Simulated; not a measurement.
Reactions of C$_{2}$H$_{4}$AlN, SMILES `C#[C][AlH][NH2]`.

Isolated molecules relaxed with PBE0-D4/def2-TZVP; ΔE leaves out vibrations. CCSD(T)/CBS is the MP2 limit (def2-TZVPP, def2-QZVPP) plus CCSD(T) − MP2 in def2-TZVPP, frozen cores. This one scheme is used for every species. Functionals use def2-TZVPP. def2 core potentials past Kr. For Ga, Ge, Te outer-core shells are correlated without core-valence functions, which leaves a few kJ/mol of doubt a bond. Scalar relativity is left out up to krypton. One conformer a species, not always the lowest. Close contacts that the SMILES don't draw, and that count in the energies: Cl···Al 2.70 Å in `[NH2][AlH][CH2]Cl`; Ga···S 2.62 Å in `S[CH2][GaH2]`.

```
                                                                                         reaction  CCSD(T)/CBS(def2) (kJ/mol)
                                          `C#[C][AlH][NH2]` + `CCl` → `[NH2][AlH][CH2]Cl` + `C#C`                           ?
                                                 `C#[C][AlH][NH2]` + H₂O → `C#CO` + `[NH2][AlH2]`                         172
                                            `C#[C][AlH][NH2]` + H₂Te → `C#C[TeH]` + `[NH2][AlH2]`                          91
                                              `C#[C][AlH][NH2]` + `BO` → `B[O][AlH][NH2]` + `C#C`                         -70
    `C#[C][AlH][NH2]` + `[AlH2][N]([SiH3])[SiH3]` → `C#[C][AlH2]` + `[NH2][AlH][N]([SiH3])[SiH3]`                           6
                               `C#[C][AlH][NH2]` + `N[SiH](O)O` → `C#[C][AlH][OH]` + `N[SiH](N)O`                           2
                      `C#[C][AlH][NH2]` + `CS[SiH2][SiH2]N` → `CS[SiH2][AlH][NH2]` + `C#C[SiH2]N`                          18
                                `C#[C][AlH][NH2]` + `S[CH2][GaH2]` → `[NH2][AlH][GaH2]` + `C#CCS`                           ?
`C#[C][AlH][NH2]` + `[CH3][Ge]([NH2])([F])[Cl]` → `C#[C][Al]([NH2])[NH2]` + `[CH3][GeH]([F])[Cl]`                           ?
                         `C#[C][AlH][NH2]` + `BC([SiH3])Cl` → `[NH2][AlH][CH]([SiH3])Cl` + `BC#C`                          21
```

(1) Fill in the missing values. (An estimate is asked.)

Largest T1 diagnostic: 0.014, for `BC#C`.

Answers

(1) The calculation gave: `C#[C][AlH][NH2]` + `CCl` → `[NH2][AlH][CH2]Cl` + `C#C`: +68.4 kJ/mol; `C#[C][AlH][NH2]` + `S[CH2][GaH2]` → `[NH2][AlH][GaH2]` + `C#CCS`: +81.9 kJ/mol; `C#[C][AlH][NH2]` + `[CH3][Ge]([NH2])([F])[Cl]` → `C#[C][Al]([NH2])[NH2]` + `[CH3][GeH]([F])[Cl]`: -62.9 kJ/mol.

Wall times of runs on species here (3 to 14 atoms): PBE0-D4/def2-TZVPP single point (29 runs), 0.2 to 7.5 s each on 2 to 4 threads, plus one NVIDIA H100 GPU for one of the runs; MP2/def2-QZVPP single point (21 runs), 6.5 s to 19 min each on 2 to 4 threads, plus one NVIDIA H100 GPU for one of the runs; PBE0-D4/def2-TZVP relaxation (29 runs), 0.8 to 92 s each on 2 to 4 threads, plus one NVIDIA H100 GPU for one of the runs; PBE0-D4/def2-TZVP vibrational analysis (25 runs), 0.8 s to 5 min each on 2 to 4 threads. They ran on various AMD EPYC, Arm Neoverse and Intel Xeon processors (where recorded). Some hosts and some GPUs were shared with other jobs. The program was a development build.
